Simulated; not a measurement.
Relaxed structures of C₂H₅BCl (charge +1), singlet (PBE0-D4/def2-TZVP; forces vanish, vibrations not checked; lower isomers may exist, and structures with a doubtful reference or unclear bonds are left out; Å). Computed with an electronic-structure code (basis: def2-TZVPP); correlated methods freeze the cores.

(1) Rank them by CCSD(T) energy, lowest first, and give each one's height above the lowest. Links in brackets join atoms within 1.22 times the sum of their covalent radii (1.1 for two metals). (To be estimated.)
A.
C₂H₅BCl ([CH3][CH][BH][Cl]), total charge +1
```
9
angstrom
C -0.2023 0.2846 0.3600
C -1.2224 -0.0780 -0.5932
B 1.1294 -0.4314 0.5888
Cl 0.4251 -1.3687 1.8776
H -1.1068 0.7631 -1.3189
H -0.4307 1.1198 1.0291
H -2.2418 0.0296 -0.2161
H -1.0565 -1.0063 -1.1356
H 2.2273 -0.4551 0.1596
```
B.
C₂H₅BCl ([CH2][CH2][BH][Cl]), total charge +1
```
9
angstrom
C 0.0179 1.1393 -0.1838
C -0.6668 0.0063 -0.5006
B 0.5443 -0.8913 0.4634
Cl -0.1455 -1.7679 1.7135
H 0.9744 1.3762 -0.6433
H -0.3472 1.8183 0.5834
H -1.6620 -0.1691 -0.1082
H -0.3684 -0.5710 -1.3879
H 1.6534 -0.9408 0.0637
```
C.
C₂H₅BCl ([CH2][CH][BH][ClH]), total charge +1
```
9
angstrom
C 0.0369 1.2784 -0.3737
C -0.5834 0.2336 0.2140
B 0.2991 -0.7969 0.8175
Cl -0.6344 -2.2507 1.6320
H 1.1196 1.3565 -0.4007
H -0.5181 2.0846 -0.8442
H -1.6688 0.1938 0.2190
H 0.3669 -2.9616 2.0542
H 1.4674 -0.9396 0.9186
```

T1 diagnostic: at most 0.018.

## Answers

(1) The calculation gives: B (0.0 kJ/mol), A (35.0 kJ/mol), C (44.8 kJ/mol). Heights count from the lowest.

For scale, one of the runs: CCSD(T)/def2-TZVPP, 205 basis functions, launched by `dft run in.yaml --threads 2 --pin off --events-out ev --progress --plain --max-ram 4352MiB`. Time: 49 s of wall clock on 2 CPU threads of an AMD EPYC 7B13; the host was shared. Peak host memory: 2.6 GiB.
